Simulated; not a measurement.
The gradient vanishes at this geometry of [B5]− (point group D3h).

```xyz
5

B      1.0532     0.0000     0.0000
B     -0.5266     0.9122     0.0000
B     -0.5266    -0.9122     0.0000
B      0.0000     0.0000     1.3055
B      0.0000     0.0000    -1.3055
```
Charge -1, spin multiplicity 1.

### Question
Minimum or saddle, according to B3LYP (VWN5)-D3(BJ)/def2-TZVPD, restricted?

### Answer
Saddle of order 4, 669i, 669i, 73i, 72i cm⁻¹. Modes (cm⁻¹): 669i, 669i, 73i, 72i, 595, 595, 690, 698, 970. The lowest imaginary mode moves mainly B2, B3, B1. Stepping along it and relaxing lowers the energy by 70.6 kJ/mol: the atoms rearrange to a network that is three-dimensional, 7 bonds (1 B with 2 neighbours, 4 B with 3 neighbours), SMILES B1=[B-]2B3B1B32, and the point group is then C2v (minimum). The finite-difference Hessian keeps the D3 coordination weights fixed. Another start of this set ends 298.1 kJ/mol lower than the final point (planar, 7 bonds (2 B with 2 neighbours, 2 B with 3 neighbours, 1 B with 4 neighbours); C2v). The multiplicity was held at 1; other spin states were not compared, and one may lie lower.
